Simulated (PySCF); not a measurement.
CH3ClGa, charge +1, singlet, at a GFN2-xTB geometry (such geometries of metal compounds can be far from the true shape).

The PySCF input:
```python
from pyscf import gto, scf, dft

mol = gto.Mole()
mol.atom = '''
    Ga   -0.029496    0.210920   -0.171801
    C    -0.251829    1.800779   -1.466789
    H    -1.092639    2.407264   -1.111890
    H    -0.452327    1.394909   -2.464692
    H     0.681047    2.375541   -1.455355
    Cl    0.193486   -1.383583    1.126971
'''
mol.basis = 'def2-svp'
mol.charge = 1
mol.spin = 0
mol.verbose = 4
mol.build()

mf = dft.RKS(mol)
mf.xc = 'r2scan'
mf = mf.density_fit(auxbasis='def2-universal-jkfit')
mf.kernel()
```

Question: What does this run give for the number of basis functions, HOMO-LUMO gap, Mulliken (on the basis functions themselves) charges in atom order, nuclear repulsion energy?

Answer: 
The number of basis functions is 79. The HOMO-LUMO gap is 5.71 eV and the Mulliken (on the basis functions themselves) charges in atom order is Ga1 0.70, C2 -0.22, H3 0.16, H4 0.16, H5 0.16, Cl6 0.04. The nuclear repulsion energy is 229.8785 Eh.
